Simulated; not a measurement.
Ideal-gas functions of CH$_{3}$BrN$_{2}$, SMILES `N=C(N)Br` at 800 K and 1 bar, from a frequency run at PBE0-D4/def2-TZVP.

Molar mass 122.95 g/mol, point group C1 (symmetry number 1), electronic degeneracy 1, moments of inertia 46.62, 158.361, 204.811 u Å². Harmonic wavenumbers (cm⁻¹, unscaled): 334, 365, 376, 387, 592, 604, 791, 1048, 1110, 1315, 1627, 1768, 3501, 3605, 3731.

Use S(trans) = R[1.5 ln M + 2.5 ln T − 1.1517]; rotational temperatures θ = 24.2544 K / I; S(rot) = R[ln(√π/σ · √(T³/θAθBθC)) + 1.5]; for each mode x = 1.438777 ν̃/T, S = R[x/(eˣ − 1) − ln(1 − e⁻ˣ)] and H = RT x/(eˣ − 1); 1 cm⁻¹ = 0.0119627 kJ/mol; R = 8.31446 J/(mol·K).

Q: By hand: the entropy, in J/(mol·K).

A: Translation 189.4. Rotation: θ = 0.5203, 0.1532, 0.1184 K, giving 120.0. Vibration, mode by mode: 12.68, 11.96, 11.72, 11.49, 8.18, 8.02, 6.05, 4.18, 3.82, 2.86, 1.84, 1.50, 0.11, 0.10, 0.08, in all 84.6. Electronic 0.0. Sum 394.0 J/(mol·K).

Q: By hand: H − E and G − E in kJ/mol, counted from the electronic energy.

A: Zero-point energy ½ × 21154 × 0.0119627 = 126.5; thermal vibration 37.4; translation, rotation and pV give 4 RT = 26.6. H − E = 190.5 kJ/mol, and G − E = 190.5 − 800 × 394.0/1000 = -124.7 kJ/mol.

Vibration gives 21 % of the entropy. The sum counts one conformer and one mirror image; others add a mixing term.

Wall-clock times of runs on this molecule (7 atoms): PBE0-D4/def2-TZVP relaxation, 15 s; PBE0-D4/def2-TZVP vibrational analysis, 52 s. They ran on 4 threads (processor not recorded). The program was a development build.
